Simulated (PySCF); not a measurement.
Computed with PBE-D3(BJ)/def2-TZVP // B3LYP-D3(BJ)/def2-TZVP (PySCF). Isolated molecules, 0 K electronic values unless said otherwise. Excitations are Tamm–Dancoff values on a coarser integration grid. The basis has no diffuse functions, so Rydberg states are missing or too high.

Reference species (SMILES): `CC(F)(F)F` (neutral, multiplicity 1).

```
Property              Result
-------------------  -------
HOMO–LUMO gap        9.75 eV
T1 excitation (TDA)  9.63 eV
```

Changed species: `OC(F)(F)F` (X = hydroxy; the reference has X = methyl).

Give the shifts of the HOMO–LUMO gap and T1 excitation (TDA).

the HOMO–LUMO gap drops by 1.40 eV, to 8.35 eV; the T1 excitation (TDA) falls by 1.52 eV, to 8.11 eV.
